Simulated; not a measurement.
Problem. Coherent X-ray form factor from a spherical all-electron density. All-electron calculation, scalar-relativistic Kohn-Sham, PBE, spin-unpolarised, spherical densities, finite nucleus; Fermi nuclear charge, rms radius of each element as measured or else 0.836 A^(1/3) + 0.57 fm. Program: a radial shooting solver on a logarithmic mesh with Libxc functionals.

sin(theta)/lambda (1/angstrom),f0 (electrons)
0.05,97.461
0.1,93.767
0.15,89.238
0.2,84.444
0.25,79.621
0.3,74.955
0.4,66.595
0.5,59.711
0.6,54.054
0.8,45.261
1,38.717
1.25,32.470
1.5,27.444
2,19.889

The species is in the configuration that NIST lists as its ground one. Which atom or ion scatters so?

Solution. Neutral einsteinium, [Rn] 5f11 7s2. Extrapolating in s^2 from the first two rows gives f0(0) = 98.7, near the electron count 99; among species with that count, the fall with angle is slower the higher Z, and the table is that of Z = 99; from so few rows the species is fixed only to a neighbour or two.

The run behind this needed 0.2 s of wall time on one thread (processor not recorded).
